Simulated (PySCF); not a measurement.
Field gradients from PBE0/pcSseg-1 densities (PySCF, non-relativistic) at GFN2-xTB geometries, isolated species, one conformer each; χzz is the principal value of largest magnitude, with Q(14N) = 0.02044 b. GFN2-xTB bond lengths can be off by several hundredths of an ångström, more for odd bonds, and the gradients follow them. A larger basis could move these couplings by a tenth or more.

**Question.** Rank these 14N sites by the size of the quadrupole coupling, smallest first.
A. N5 (pyridine-type nitrogen) in `[CH2:1]=[CH:2][n:3]1[cH:4][n:5][n:6][c:7]1[F:8]`
B. N3 (pyrrole-type nitrogen) in `[CH2:1]=[CH:2][n:3]1[n:4][cH:5][c:6]([F:7])[n:8]1`
C. N7 (pyrrole-type nitrogen) in `[CH2:1]=[CH:2][c:3]1[cH:4][n:5][n:6][n:7]1[CH2:8][CH2:9][CH3:10]`
D. N5 (pyridine-type nitrogen) in `[CH2:1]=[CH:2][c:3]1[n:4][n:5][n:6]([CH2:7][CH3:8])[c:9]1[CH3:10]`
E. N4 (pyridine-type nitrogen) in `[CH3:1][S:2][c:3]1[n:4][cH:5][n:6][s:7]1`
F. The pyridinium-type nitrogen of `CCc1cccc[n+]1C`

**Answer.** F (1.218 MHz), C (2.779 MHz), B (3.462 MHz), E (4.191 MHz), D (4.941 MHz), A (5.299 MHz).

All sites together:

```
nucleus                                                                                              site  Vzz (au)     η  χzz (MHz)
    14N  N5 (pyridine-type nitrogen) in [CH2:1]=[CH:2][c:3]1[n:4][n:5][n:6]([CH2:7][CH3:8])[c:9]1[CH3:10]    -1.029  0.64     -4.941
    14N                    N5 (pyridine-type nitrogen) in [CH2:1]=[CH:2][n:3]1[cH:4][n:5][n:6][c:7]1[F:8]    -1.103  0.22     -5.299
    14N                   N3 (pyrrole-type nitrogen) in [CH2:1]=[CH:2][n:3]1[n:4][cH:5][c:6]([F:7])[n:8]1    -0.721  0.56     -3.462
    14N    N7 (pyrrole-type nitrogen) in [CH2:1]=[CH:2][c:3]1[cH:4][n:5][n:6][n:7]1[CH2:8][CH2:9][CH3:10]    -0.579  0.32     -2.779
    14N                           N4 (pyridine-type nitrogen) in [CH3:1][S:2][c:3]1[n:4][cH:5][n:6][s:7]1    -0.873  0.04     -4.191
    14N                                                    the pyridinium-type nitrogen of CCc1cccc[n+]1C    -0.254  0.05     -1.218
```

Time and hardware: 6 timed runs behind this (PBE0/pcSseg-1 NMR shielding; inputs of 11 to 21 atoms) took 17 s to 2.1 min of wall time each (median 47 s), on one thread of various AMD EPYC and Arm Neoverse processors (where recorded). Some hosts were shared with other jobs.
